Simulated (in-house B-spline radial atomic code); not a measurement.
**U III (U2+): [Kr] (4d3/2)4 (4d5/2)5 4f14 5s2 5p6 5d10 5f3 6s2 6p6 7s2 (with a hole in an inner shell)**

Method: Dirac-Kohn-Sham PBE0, spherical fractional occupations, Fermi nucleus of rms radius 5.8571 fm. Calculated with a radial B-spline atomic code at the basis-set limit.

Z_r = [3n² - l(l+1)]/(2<r>); Z_e = n√(-2ε); the last column is Slater's effective charge. Values are occupation-weighted means over j. An effective charge above Z reflects the relativistic contraction of the inner shells.

```
shell  electrons   ε (eV)  <r> (bohr)     Z_r    Z_e  Slater
   1s          2  -115900     0.01366  109.80  92.30   91.70
   2s          2   -21740     0.05655  106.11  79.95   87.85
   2p          6   -18424     0.05259   95.07  73.60   87.85
   3s          2  -5546.4      0.1471   91.75  60.57   80.75
   3p          6  -4605.7      0.1504   83.09  55.20   80.75
   3d         10  -3642.1      0.1383   75.92  49.08   70.85
   4s          2  -1456.9      0.3193   75.16  41.39   64.25
   4p          6  -1142.2      0.3413   67.38  36.65   64.25
   4d          9  -784.13      0.3556   59.05  30.37   53.20
   4f         14  -423.97      0.3515   51.21  22.33   42.45
   5s          2   -348.8      0.6624   56.61  25.32   35.20
   5p          6  -247.97      0.7384   49.43  21.35   35.20
   5d         10  -129.59       0.866   39.84  15.43   21.85
   6s          2  -71.703       1.436   37.61  13.77   12.70
   6p          6  -45.223        1.72   30.81  10.94   12.70
   5f          3   -23.58       1.307   24.10   6.58   14.30
   7s          2  -18.007       3.328   22.08   8.05    4.85
```

The least bound orbital is 7s1/2 at -18.01 eV, and it is also the most diffuse (<r> = 3.328 bohr). The part-filled 4d shell lies below the filled 7s shell in orbital energy.

For the 1s electron the small component carries 12.7 % of the norm, the zero-frequency Breit interaction raises the level by 511.2 eV, self-energy by 350.3 eV, and vacuum polarisation lowers it by 87.27 eV.

Caution: exact exchange at fractional occupations of open shells leaves self-interaction of up to several eV.

The calculation behind this took 1.7 s on one thread (processor not recorded).
